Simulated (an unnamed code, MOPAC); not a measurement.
(OCH3GeO1.5)8 cube, neutral singlet in the gas phase. 

Z-matrix (Å, degrees):
```
Ge
O 1 1.7667
C 2 1.4253 1 118.21
H 3 1.1086 2 107.36 1 -178.06
H 3 1.1129 4 108.36 2 -121.43
H 3 1.1135 4 108.20 5 -117.41
O 1 1.7670 2 105.43 3 178.51
O 1 1.7789 2 108.40 3 -60.77
Ge 8 1.7792 1 133.75 2 145.54
O 9 1.7663 8 108.45 1 -145.58
C 10 1.4253 9 118.24 8 62.07
H 11 1.1086 10 107.35 9 177.34
H 11 1.1129 12 108.37 10 121.44
H 11 1.1136 12 108.20 13 117.42
O 9 1.7669 10 105.50 11 -177.31
O 9 1.7796 10 108.77 11 -56.66
Ge 16 1.7783 9 133.69 10 -138.65
O 17 1.7615 16 109.55 9 140.97
C 18 1.4285 17 118.18 16 -66.08
H 19 1.1083 18 107.11 17 -178.57
H 19 1.1122 20 108.52 18 -121.14
H 19 1.1130 20 108.38 21 -117.82
O 17 1.7681 18 106.35 19 173.25
Ge 23 1.7688 17 131.83 18 141.67
O 24 1.7632 23 106.19 17 -141.90
C 25 1.4267 24 118.18 23 -177.25
H 26 1.1084 25 107.21 24 -178.59
H 26 1.1128 27 108.40 25 121.18
H 26 1.1130 27 108.37 28 117.58
O 24 1.7787 25 109.81 26 -56.74
Ge 30 1.7787 24 133.90 25 -135.44
O 31 1.7631 30 110.23 24 134.73
C 32 1.4274 31 118.25 30 60.10
H 33 1.1084 32 107.21 31 177.24
H 33 1.1124 34 108.44 32 121.23
H 33 1.1129 34 108.34 35 117.71
O 31 1.7657 32 105.97 33 -178.97
O 24 1.7792 25 109.12 26 62.16
Ge 37 1.7802 31 133.34 32 142.97
O 39 1.7610 37 108.94 31 -144.35
C 40 1.4291 39 118.22 37 60.40
H 41 1.1082 40 107.10 39 -178.82
H 41 1.1123 42 108.47 40 121.02
H 41 1.1124 42 108.44 43 117.96
O 39 1.7649 40 106.75 41 -178.81
O 39 1.7814 40 109.74 41 -58.32
Ge 46 1.7660 39 132.64 40 -136.65
O 47 1.7629 46 106.57 39 138.94
C 48 1.4275 47 118.24 46 -179.21
H 49 1.1084 48 107.20 47 177.49
H 49 1.1125 50 108.43 48 121.20
H 49 1.1129 50 108.36 51 117.72
O 47 1.7796 48 110.11 49 60.17
Ge 53 1.7791 47 133.13 48 134.14
O 54 1.7638 53 110.23 47 -134.45
C 55 1.4272 54 118.26 53 -59.72
H 56 1.1084 55 107.23 54 -177.42
H 56 1.1125 57 108.43 55 -121.24
H 56 1.1129 57 108.33 58 -117.67
O 54 1.7661 55 105.80 56 179.27
```
Charge 0, spin multiplicity 1.

All levels are single points at this geometry (PBE-D3(BJ)/def2-SVP); Pople sets use spherical d functions. Orbital energies aren't observables, and empty levels follow the basis.

PM7 in MOPAC gives HOMO (eV) = -9.24.

### Question
Estimate the HOMO (eV) from each of these levels: PBE-D3(BJ)/def2-SVP in the unnamed code; PBE0-D3(BJ)/def2-SVP in the unnamed code; AM1 in MOPAC; PM3 in MOPAC; PM6 in MOPAC.

### Answer

```
level                           HOMO (eV)
------------------------------  ---------
PBE-D3(BJ)/def2-SVP in unnamed      -6.67
PBE0-D3(BJ)/def2-SVP in unnamed     -8.38
AM1 in MOPAC                       -11.06
PM3 in MOPAC                        -9.79
PM6 in MOPAC                       -10.39
```
